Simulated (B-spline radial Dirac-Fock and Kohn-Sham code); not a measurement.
Am¹³⁺: scattering cross sections and density moments

System: americium as Am¹³⁺, configuration [Xe] 4f14 5d10 6s2 6p2.

Level of theory: configuration-average Dirac-Fock orbitals; an atomic code on a B-spline grid.

- Sum of ⟨r⟩: 31.94 bohr
- Sum of ⟨r²⟩: 22.91 bohr²
- Sum of ⟨1/r⟩: 825.70 per bohr
- Langevin diamagnetic susceptibility: -18.1 × 10⁻⁶ cm³/mol
- Lamb shielding (α²/3)Σ⟨1/r⟩: 14660 ppm

Coherent scattering is the Thomson cross section weighted by f₀², without anomalous dispersion; incoherent scattering is Klein-Nishina weighted by S. The Lamb formula is the non-relativistic shielding expression. Electron correlation is left out.

```tsv
hν (keV)	coherent (b)	incoherent (b)	incoherent per electron (b)
5	3431	5.194	0.0633
8.0478	2635	8.943	0.109
30	668.0	24.28	0.296
50	326.0	29.52	0.360
100	107.6	32.33	0.394
200	32.45	30.05	0.366
500	6.067	22.89	0.279
1000	1.611	17.07	0.208
```

Incoherent scattering overtakes coherent scattering between 200 and 500 keV.

Values without a named source are computed, but for edge energies of neutral atoms, which are taken from tables.
